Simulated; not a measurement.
`CC(=O)N[SiH2]Cl` + `CN[SiH2]F` → `CN([SiH2]F)[SiH2]Cl` + `CC(N)=O`  (ligand exchange at the Si–N bond)

Calculated with an electronic-structure code (gas phase, PBE0-D4/def2-TZVP geometries, no zero-point term in ΔE). CBS: MP2 limit from def2 TZ/QZ plus the TZ coupled-cluster correction, frozen cores. DFT in def2-TZVPP. B3LYP here is the variant with VWN-RPA as its local correlation; programs differ in this. Each species was taken in one conformer, which may not be the lowest.

| level | ΔE (kcal/mol) | difference from CCSD(T)/CBS |
| --- | --- | --- |
| PBE-D4 | -0.8 | -0.4 |
| r2SCAN | -0.4 | 0.0 |
| B3LYP | 0.1 | 0.5 |
| HF/def2-TZVPP | 0.3 | 0.7 |
| SCS-MP2/def2-TZVPP | -0.5 | -0.1 |
| HF/def2-QZVPP | 0.3 | 0.7 |
| SCS-MP2/def2-QZVPP | -0.5 | -0.1 |
| HF/CBS(def2) | 0.3 | 0.7 |
| MP2/CBS(def2) | -0.8 | -0.4 |
| CCSD/CBS(def2) | -0.2 | 0.2 |
| CCSD(T)/CBS | -0.4 | 0 |

Largest T1 diagnostic among the species: 0.014.

In def2-TZVPP, CCSD(T) changes the Hartree–Fock value by −0.7 kcal/mol (the triples alone add −0.1 kcal/mol) and MP2 changes it by −1.1 kcal/mol. The D4 term adds −1.2 kcal/mol with B3LYP and −0.7 kcal/mol with PBE0; it sums over pairs of atoms, weighted by their polarisabilities, and B3LYP, whose exchange is more repulsive, gets the larger term.

CCSD(T)/CBS has its own doubt, a few kJ/mol and more with outer-core shells, so smaller differences from it don't rank the levels.

Wall times of runs on species here (9 to 13 atoms): PBE0-D4/def2-TZVPP single point (4 runs), 1.5 to 7 s each on 2 to 4 threads, plus one NVIDIA H100 GPU for 2 of the runs; PBE0-D4/def2-TZVP vibrational analysis (2 runs), 54 s to 3.2 min each on 2 to 4 threads. They ran on AMD EPYC 7R13 or Arm Neoverse V1. The hosts and some GPUs were shared with other jobs. The program was a development build.
